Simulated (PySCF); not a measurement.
Compound: C6H6BF2N.
Structure used (PBE0-D3(BJ)/def2-SVP), in Å, numbered top down from 1:
```xyz
16
C6H6BF2N angstrom
N      0.850   -2.007    0.031
C      0.123   -0.867   -0.098
C     -1.158   -0.922   -0.690
C     -1.918    0.224   -0.847
C     -1.443    1.472   -0.425
C     -0.189    1.536    0.158
C      0.618    0.395    0.338
B      1.983    0.581    1.006
F      2.824   -0.433    1.242
F      2.410    1.772    1.398
H      0.445   -2.894   -0.222
H      1.737   -1.999    0.511
H     -1.547   -1.887   -1.027
H     -2.905    0.145   -1.311
H     -2.049    2.371   -0.553
H      0.202    2.499    0.497
```

NICS is the negative of the GIAO shielding at a point without a nucleus: at the ring centre (0) and 1 Å above and below it (1); zz is the component along the ring normal. Level: GIAO HF/pcSseg-1 (PySCF, non-relativistic, gas phase) on the PBE0-D3(BJ)/def2-SVP geometry, one conformer.

Ring bond lengths (Å): C2–C3 1.412, C3–C4 1.384, C4–C5 1.401, C5–C6 1.385, C6–C7 1.409, C7–C2 1.424.

Question: What do the NICS probes read (ppm)?

Answer: 
```json
{"ring": "C2–C3–C4–C5–C6–C7", "type": "6-membered carbocycle; formal bonds all aromatic", "NICS(0)": "-8.0", "NICS(1), two faces": "-10.3 / -10.2", "NICS(1)zz, two faces": "-23.9 / -23.8", "rms pucker (Å)": "0.00", "centre to ring atoms, mean (Å)": "1.40"}
```

Question: What do they say, and how far can they be read as aromaticity?

Answer: 
- C2–C3–C4–C5–C6–C7: mean NICS(1)zz -23.9 ppm, shielded. The ring is flat and has no four-coordinate atom; by the NICS criterion it is aromatic.

Question: And the bond-length index? HOMA takes Krygowski's 1993 parameters.

Answer: 
- C2–C3–C4–C5–C6–C7: HOMA 0.89 = 1 − EN − GEO, with mean bond length 1.403 Å, EN = α(Ropt − mean)² = 0.054 and GEO = α × variance = 0.054. The geometric and the magnetic index point the same way.

Question: At the second NICS(1) probe listed for ring C2–C3–C4–C5–C6–C7, 1 Å off the ring, how large is the induced field along the normal in 11.7 T applied along it?

Answer: NICSzz × B0 = -23.8 ppm × 11.7 T = -278 μT, against the applied field.

Question: How do the values depend on the level or the medium?

Answer: 
```tsv
level	NICS(0), C2–C3–C4–C5–C6–C7	mean NICS(1)zz, C2–C3–C4–C5–C6–C7
HF/pcSseg-1, gas	-8.0	-23.9
PBE0/pcSseg-1, gas	-6.6	-20.9
```

The geometry is the same throughout.

Wall time of the runs with 16 atoms in the input: HF/pcSseg-1 NMR shielding, 14 s; PBE0/pcSseg-1 NMR shielding, 38 s. They ran on one thread of Arm Neoverse V2. Each time covers all that its run computed. The hosts were shared, so the times are rough.
